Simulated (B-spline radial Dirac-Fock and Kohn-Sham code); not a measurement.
Dipole and non-dipole photoemission parameters of Fl 5f5/2

System: atomic flerovium, configuration [Rn] 5f14 6d10 7s2 7p2 (predicted ground configuration); threshold 113.3 eV (orbital energy of the model). Level of theory: Dirac-Hartree-Slater photoionisation with a Latter tail; cross sections with all multipoles, angular parameters from the dipole term and its interference with E2; a B-spline atomic structure program.

For linearly polarised light dσ/dΩ = σ/(4π) [1 + β P₂(cos θ) + (δ + γ cos²θ) sin θ cos φ], with θ from the polarisation vector and φ the angle between the beam and the projection of the electron momentum on the plane normal to the polarisation.

```
hν (eV)  σ (kb)       β       γ       δ
    122     419   0.620  -0.029  -0.004
    132     504   1.595  -0.012  -0.001
    162    6710   0.775  -0.005   0.002
    197   11300   0.357  -0.018  -0.002
    199   10500   0.361  -0.018  -0.003
    400     106  -0.981  -0.650   0.321
    467     189  -0.588  -0.125   0.178
    541     251  -0.214   0.035   0.102
    800     264   0.404   0.074   0.015
   1000     213   0.634   0.025   0.002
 1253.6     154   0.813  -0.020   0.002
   1970    63.8   1.048  -0.009   0.028
   2050    58.3   1.062   0.001   0.031
   2680    30.4   1.131   0.104   0.055
 2984.4    23.0   1.147   0.165   0.066
   3000    22.7   1.148   0.168   0.067
   3320       ?       ?       ?       ?
   3470    15.3   1.160   0.267   0.083
   4830    5.82   1.153   0.555   0.127
   5490    3.91   1.139   0.686   0.148
   5790    3.30   1.131   0.743   0.157
   6330    2.48   1.117   0.841   0.173
   7670    1.31   1.079   1.064   0.212
  11000   0.371   0.988   1.521   0.304
  12000   0.270   0.964   1.636   0.331
  15000   0.117   0.896   1.931   0.408
```

Q: Give the values at 3320 eV.

A: σ = 17.3 kb, β = 1.157, γ = 0.235, δ = 0.078.

Values without a named source are computed, but for edge energies of neutral atoms, which are taken from tables.
